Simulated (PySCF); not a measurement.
Ground-state electric properties of a mixed set of molecules.

All values: PBE0/def2-SVPD (PySCF) at PBE0-D3(BJ)/def2-SVP geometries, gas phase, one conformer each. Core orbitals are frozen in the response; Δα² is half the sum of the squared differences of the principal polarisabilities. The calculation is non-relativistic, for gallium, germanium and bromine too. Dipoles and anisotropies that the point group forbids are given as zero.

Task: Rank by HOMO energy, highest first.
A. `CO[SiH2][GeH3]`
B. `[H][H]`
C. `[NH3]->[Cu][Br]`
D. `[CH3][Ga]([CH3])[CH3]`

Result: C (-6.41 eV), D (-7.48 eV), A (-8.09 eV), B (-11.81 eV).

Task: Rank by mean static polarisability, highest first.
A. `[CH3][Ga]([CH3])[CH3]`
B. `[H][H]`
C. `[H][Zn][CH3]`
D. `CO[SiH2][GeH3]`
E. `[NH3]->[Cu][Br]`

Result: D (11.88 Å³), A (9.98 Å³), E (8.56 Å³), C (6.00 Å³), B (0.79 Å³).

Task: Rank by polarisability anisotropy Δα, highest first.
A. Cu(NH3)Br (`[NH3]->[Cu][Br]`)
B. `[H][H]` (hydrogen diatomic)
C. `[CH3:1][O:2][SiH2:3][GeH3:4]` with C1–O2–Si3–Ge4 -178°
D. `[H][Zn][CH3]` (ZnMeH)
E. GaMe3, `[CH3][Ga]([CH3])[CH3]`

Result: C (3.93 Å³), A (3.46 Å³), E (3.05 Å³), D (2.67 Å³), B (0.34 Å³).

All values together:

```csv
SMILES,formula,μ (D),HOMO (eV),LUMO (eV),α (Å³),Δα (Å³),electrons,α per electron (Å³),ΔSCF removal energy (eV)
[CH3][Ga]([CH3])[CH3],C3H9Ga,0.00,-7.48,-0.52,9.98,3.05,58,0.172,–
CO[SiH2][GeH3],CH8GeOSi,1.12,-8.09,-0.15,11.88,3.93,68,0.175,10.00
[H][Zn][CH3],CH4Zn,0.47,-7.52,-0.29,6.00,2.67,40,0.150,9.83
[NH3]->[Cu][Br],BrCuH3N,9.22,-6.41,-1.08,8.56,3.46,74,0.116,–
[H][H],H2,0.00,-11.81,1.86,0.79,0.34,2,0.395,16.09
```

Conformers: `[CH3:1][O:2][SiH2:3][GeH3:4]` with C1–O2–Si3–Ge4 -178°.

A dash marks a removal energy that wasn't run or isn't settled.

Cost: 5 timed runs behind this (TDDFT PBE0/def2-SVPD; inputs of 2 to 13 atoms) took 0.1 s to 3.2 min of wall time each (median 9.1 s), on one thread of Arm Neoverse V1 (where recorded). Some hosts were shared with other jobs, which can slow a run.
